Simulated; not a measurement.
Redistribution: C4H9Br + CHF2I → C4H9I + CHBrF2

Species: C4H9Br (2-bromo-2-methylpropane) `CC(C)(C)Br`, singlet; CHF2I (difluoroiodomethane) `FC(F)I`, singlet; C4H9I (tert-butyl iodide) `CC(C)(C)I`, singlet; CHBrF2 `FC(F)Br`, singlet. The partners trade Br for I; both sit on C, so the bond types are kept.

Shapes, held fixed at every level: PBE0-D4/def2-TZVP. Programs: an electronic-structure code. The zero-point and thermal change to 298 K, harmonic and unscaled (PBE0-D4/def2-TZVP), is +0.2 kJ/mol.

```csv
level,kind,ΔH(298 K) (kJ/mol),less CCSD(T)/def2-TZVPP
HF/def2-TZVPP,Hartree–Fock,-2.3,+4.0
SPW92/def2-TZVPP,LDA,-3.6,+2.7
B3LYP-D4/def2-TZVPP,global hybrid,-2.8,+3.5
BHLYP-D4/def2-TZVPP,global hybrid,-4.2,+2.1
PBE0-D4/def2-TZVPP,global hybrid,-4.4,+1.9
wB97X-V/def2-TZVPP,range-separated hybrid,-3.0,+3.3
CCSD/def2-TZVPP,coupled cluster or CI,-5.4,+0.9
CCSD(T)/def2-TZVPP,coupled cluster or CI,-6.3,0.0
```

The highest level, CCSD(T)/def2-TZVPP, gives ΔH(298 K) = -6.3 kJ/mol; the levels span -6.3 to -2.3. The column of differences is taken from that level and isn't an error. No measured value is set beside it here. For atoms past krypton def2 sets carry core potentials with scalar relativity. Relativity is left out for Br unless named. Correlated rows may include outer-core shells of Br, I, which these sets cover unevenly.

Timing: 28 timed runs behind this (inputs of 5 to 14 atoms) needed 0.6 s to 3.6 min of wall time each (median 4.1 s), on 2 to 4 threads of AMD EPYC 7R13 or Arm Neoverse V1 (where recorded), plus one NVIDIA H100 GPU for 14 of the runs. Some hosts and some GPUs were shared, so the times are rough. The program was a development build.
